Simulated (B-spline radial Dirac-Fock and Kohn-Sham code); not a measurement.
**EELS cross sections of the Db P2 (6p1/2) edge**

System: the free dubnium atom, configuration [Rn] 5f14 6d3 7s2 (predicted ground configuration). Calculated with an atomic code on a B-spline grid, using the first Born approximation with generalised oscillator strengths from a Dirac-Hartree-Slater potential (longitudinal and transverse terms; continuum final states only, so no white lines or fine structure). The edge is taken at 60.07 eV (orbital energy of the model).

Input file task.json (cfg lists n, l and occupation; rrms is the nuclear radius in fm):

```json
{"items": [{
  "Z": 105,
  "q": 0,
  "cfg": [[1, 0, 2], [2, 0, 2], [2, 1, 6], [3, 0, 2], [3, 1, 6], [3, 2, 10], [4, 0, 2], [4, 1, 6], [4, 2, 10], [4, 3, 14], [5, 0, 2], [5, 1, 6], [5, 2, 10], [5, 3, 14], [6, 0, 2], [6, 1, 6], [6, 2, 3], [7, 0, 2]],
  "A": 268,
  "rrms": 5.9599,
  "do": "eels",
  "beams": [[60, 5], [60, 20], [80, 5], [80, 10], [100, 5], [100, 50], [100, 100], [120, 5], [120, 50], [200, 10], [200, 20], [200, 50], [200, 100], [300, 50]]
}]}
```

Command: `python xray2_run.py task.json out`

Partial cross sections σ(β, Δ) in barn, integrated over a window Δ above the edge and up to the collection semi-angle β, for parallel illumination:

```csv
E₀ (kV),β (mrad),Δ = 25 eV,Δ = 50 eV,Δ = 100 eV,Δ = 200 eV,Δ = 300 eV
60,5,50600,64300,71000,72900,73100
60,20,82900,111000,127000,132000,133000
80,5,45200,57700,63900,65800,66000
80,10,58500,76100,85500,88500,88900
100,5,41400,53100,58900,60700,61000
100,50,63300,87300,106000,116000,119000
100,100,63300,87400,106000,117000,120000
120,5,38600,49700,55300,57000,57300
120,50,56300,77700,94500,103000,106000
200,10,39000,51900,59400,61900,62300
200,20,42000,57400,68500,73000,73900
200,50,42300,58100,70500,77000,79200
200,100,42300,58100,70500,77000,79200
300,50,?,?,?,?,?
```

Q: Give the row for 300 kV and 50 mrad.

A: 35300 b for 25 eV, 48500 b for 50 eV, 58700 b for 100 eV, 64000 b for 200 eV, 65800 b for 300 eV.
